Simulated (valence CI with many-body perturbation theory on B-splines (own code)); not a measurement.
Questions on Lr⁹⁷⁺

Method: configuration interaction combined with many-body perturbation theory (CI+MBPT): four valence electrons over a frozen Dirac-Fock core [He], radial functions for each j: 11 s, 11 p, 10 d, 8 f, 5 g, 2 h, with the one-electron correlation potential Σ1 (screened to all orders), the two-electron term Σ2, the three-electron term Σ3, Breit, model QED; selected single and double excitations, second order for the rest, scaled by the run's own slope (own B-spline code, finite nucleus).

The last digits are not significant, and no measured levels were compared; by estimate large intervals hold to a few tenths of a per cent, small ones and those within an open d or f shell to about a per cent. Among the levels kept, up to 1200 cm⁻¹ of a level comes from second order outside the variational space, and about a tenth of that is noise between levels of different J, which matters for small intervals.

Levels are named by their leading jj configuration (3d3/2^4 stands for four electrons in 3d with j = 3/2), which in mixed levels can hold well under half, so a name can repeat and another be missing.

Rates and lifetimes use the calculated energies. Strong lines usually hold to 10 to 20 %, long lifetimes can be off by a factor of two.

(1) What is the ground level?

(2) What is the ionisation energy?

(3) Among levels below 35940 eV, which E1 lines absorb most strongly from the ground level?

(4) How well does LS coupling describe the low levels?

(5) Name the longest-lived excited levels whose lifetime is computed, and their main decay.

Results:

(1) (2s^2 2p1/2^2) J=0, composition 67 % 2s2 2p2 3P + 33 % 2s2 2p2 1S.

(2) 41564 eV; NIST lists 41600 ± 400 eV (theoretical).

(3) to (2s^2 2p1/2 3d3/2) J=1 at 0.04708 nm, f = 0.865; to (2s 2p1/2^2 2p3/2) J=1 at 0.1596 nm, f = 0.510; to (2s 2p1/2^2 3p1/2) J=1 at 0.05042 nm, f = 0.281.

(4) Among the lowest 20 levels the leading LS term, summed over configurations, holds 69 % on average. For single configurations the figures are 69 % in LS and 100 % in jj coupling. Terms mix most in the J = 1 level at 7768 eV, where the leading one holds 32 %.

(5) (2s^2 2p1/2 2p3/2) J=2 at 7108 eV lives 21.6 ps, mostly by E2 to (2s^2 2p1/2^2) J=0; (2s 2p1/2^2 2p3/2) J=2 at 7624 eV lives 12.1 ps, mostly by E1 to (2s^2 2p1/2 2p3/2) J=1.

The calculation behind this took 81 s of wall time on one thread of Intel Xeon Platinum 8488C (Sapphire Rapids). The host was shared with other jobs.
